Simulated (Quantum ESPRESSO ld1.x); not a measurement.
Pa LXVIII, configuration [Ar] 3d6. Method: Dirac Kohn-Sham, revPBE, spin-unpolarised, spherical densities, point nucleus; open shells fill j = l - 1/2 first; computed with ld1.x of Quantum ESPRESSO 7.5.

Normalised radial functions P(r) = r R(r) (large component), r in bohr:

```
   r/bohr * 2p1/2, o 3p3/2 (the largest magnitude, 4.27, reaches the edge; | marks zero, & curves that meet)
 0.001802                             o *
 0.002502                             o  *
 0.003445                             |o  *
 0.004782                             |o    *
 0.006586                             | o     *
 0.009142                             |  o       *
  0.01259                             |    o         *
  0.01748                             |       o           *
  0.02407                             |         o             *
  0.03341                             |          o               *
  0.04601                             |        o                *
  0.06387                             | o                 *
  0.08796                    o        |          *
   0.1221            o                |   *
   0.1682            o                |*
   0.2334                    o        *
   0.3215                          o  *
   0.4463                             &
```

2p1/2: eigenvalue -25020 eV, 0 radial nodes, <r> = 0.0464 bohr, 90 % of the charge inside 0.0784 bohr. 3p3/2: eigenvalue -8407.1 eV, 1 radial node at r = 0.0677 bohr, <r> = 0.151 bohr, 90 % of the charge inside 0.225 bohr.

Run time: the run behind this needed 1.5 s (wall time) on one thread (processor not recorded).
